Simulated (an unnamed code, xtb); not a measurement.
One start, two levels: Ga(Et)3, ligands placed rigidly round Ga1: trigonal pyramidal.

```xyz
22

Ga     0.6820     0.9423     0.8577
C      0.2478     1.5185    -1.0954
C     -1.2264     1.3074    -1.4516
H      0.8859     0.9576    -1.7901
H      0.5040     2.5770    -1.2296
H     -1.8713     1.8366    -0.7474
H     -1.4821     0.2486    -1.4168
H     -1.4480     1.6785    -2.4540
C     -1.0641    -0.1662     1.0936
C     -1.2191    -0.6900     2.5267
H     -1.0611    -1.0111     0.3928
H     -1.9391     0.4465     0.8431
H     -1.2223     0.1364     3.2400
H     -0.3941    -1.3546     2.7853
H     -2.1527    -1.2430     2.6452
C      1.8384    -0.6916     0.2932
C      1.6445    -1.0482    -1.1865
H      1.5943    -1.5671     0.9070
H      2.8986    -0.4689     0.4718
H      1.9230    -0.2077    -1.8247
H      0.6030    -1.2966    -1.3917
H      2.2584    -1.9043    -1.4684
```
Charge 0, spin multiplicity 1.

With GFN2-xTB in xtb the first stationary point (very flat minimum (lowest mode 16 cm⁻¹; its symmetry is not resolved)) lies 45.4 kcal/mol below the start; the intended bonds are there, in a shape that is trigonal planar; point group C3.

**Question.** What does B3LYP (VWN5)/def2-SVP, restricted in the unnamed code give from the same start?

**Answer.** The same connectivity: the first stationary point (minimum) lies 63.9 kcal/mol below the start; the intended bonds are there, in a shape that is trigonal planar; point group C3h.
Bonds (Å): Ga1–C2 2.005, Ga1–C9 2.005, Ga1–C16 2.005, C2–C3 1.534, C2–H4 1.107, C2–H5 1.107, C3–H6 1.103, C3–H7 1.103, C3–H8 1.105, C9–C10 1.534, C9–H11 1.107, C9–H12 1.107, C10–H13 1.103, C10–H14 1.103 (the first ones only); angles (°): C2–Ga1–C9 120.0, C2–Ga1–C16 120.0, C9–Ga1–C16 120.0, Ga1–C2–C3 117.0, Ga1–C2–H4 106.8, Ga1–C2–H5 106.8, C3–C2–H4 110.5, C3–C2–H5 110.5, H4–C2–H5 104.3, C2–C3–H6 111.9, C2–C3–H7 111.9, C2–C3–H8 112.3, H6–C3–H7 106.6, H6–C3–H8 106.9 (the first ones only).  Bonds are judged by distance (1.2 times the sum of covalent radii, 1.32 for bridging hydrogen, 1.5 where pieces are held stiffly; atoms across a flat four-ring of two O, N, S or halogen bridges, and doubly bridged s-block atoms, are not joined).
